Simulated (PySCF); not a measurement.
## Ionisation energy along the 17-electron series

Calculated with PySCF 2.14 and a two-component X2C-1e Hamiltonian (Gaussian nucleus, no Breit or QED terms), each ion in its own even-tempered basis scaled to its charge; GMP2 freezes 1s2 and drops the highest virtual spinors. Values in eV. NIST values: (m) measured, (s) semi-empirical, (t) theoretical.

```tsv
ion	configuration	GHF (spin-free)	GMP2 (spin-free)	GHF (screened spin-orbit)	GMP2 (screened spin-orbit)	NIST
No⁸⁵⁺	[Ne] 3s2 3p5	13053.8	13055.2	12610.6	12612.0	12600 ± 220 (t)
Rf⁸⁷⁺	[Ne] 3s2 3p5	13686.0	13687.5	13200.5	13202.0	13190 ± 250 (t)
```

**Question.** Fill in the row of Lr⁸⁶⁺.

**Answer.** configuration: [Ne] 3s2 3p5; GHF (spin-free): 13367.7; GMP2 (spin-free): 13369.2; GHF (screened spin-orbit): 12903.7; GMP2 (screened spin-orbit): 12905.2; NIST: 12890 ± 240 (t).
